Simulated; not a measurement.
Reactions of Cl$_{2}$H$_{2}$SeSn (`[Cl][SnH]([Cl])[SeH]`).

Computed with an electronic-structure code on PBE0-D4/def2-TZVP structures; ΔE is electronic, products minus reactants. CCSD(T)/CBS adds triple-zeta CCSD(T) − MP2 to the extrapolated MP2 energy (def2 sets, frozen cores). This one scheme is used for every species, atoms too. No spin–orbit coupling; open shells (•) take unrestricted orbitals. Spin–orbit coupling would lower the free atoms: a little for Cl; clearly for Se; strongly for Sn. Elements past krypton have def2 core potentials. For Ge, Se, Sn outer-core shells are correlated without core-valence functions, so the limit isn't a true one: a few kJ/mol of doubt a bond, and 10 to 20 or more in all where bonds break to atoms. Scalar relativity is left out up to krypton. One conformer a species, not always the lowest.

Task: Order these by ΔE at CCSD(T)/CBS, lowest first. (Best estimate.)
A. `[Cl][SnH]([Cl])[SeH]` → `[Cl][Sn][Cl]` + H₂Se
B. `[Cl][SnH]([Cl])[SeH]` + `BF` → `FB[SeH]` + `[Cl][SnH2][Cl]`
C. `[Cl][SnH]([Cl])[SeH]` + H₂ → `[Cl][SnH2][SeH]` + HCl
D. `[Cl][SnH]([Cl])[SeH]` + CH₃OH → `C[O][SnH]([Cl])[Cl]` + H₂Se
E. `[Cl][SnH]([Cl])[SeH]` → 2 Cl• + 2 H• + Se• + Sn•
F. `[Cl][SnH]([Cl])[SeH]` + `CC(O)F` → `CC(O)(F)[SeH]` + `[Cl][SnH2][Cl]`
G. `[Cl][SnH]([Cl])[SeH]` + `C[BH][GeH3]` → `C[B]([GeH3])[SeH]` + `[Cl][SnH2][Cl]`
H. `[Cl][SnH]([Cl])[SeH]` + H₂S → `[SH][SnH]([Cl])[Cl]` + H₂Se

Result: G (-0.17 eV), B (+0.10 eV), H (+0.21 eV), A (+0.44 eV), D (+0.53 eV), C (+0.74 eV), F (+1.33 eV), E (+15.89 eV).

Largest T1 diagnostic: 0.014, for `[Cl][Sn][Cl]`.

Wall-clock times of runs on species here (2 to 11 atoms): PBE0-D4/def2-TZVP relaxation (17 runs), 0.15 to 72 s each on 2 to 4 threads, plus one NVIDIA H100 GPU for one of the runs; PBE0-D4/def2-TZVP vibrational analysis (15 runs), 0.15 s to 3.9 min each on 2 to 4 threads, plus one NVIDIA H100 GPU for one of the runs. They ran on various AMD EPYC, Arm Neoverse and Intel Xeon processors (where recorded). Some hosts and some GPUs were shared with other jobs. The program was a development build.
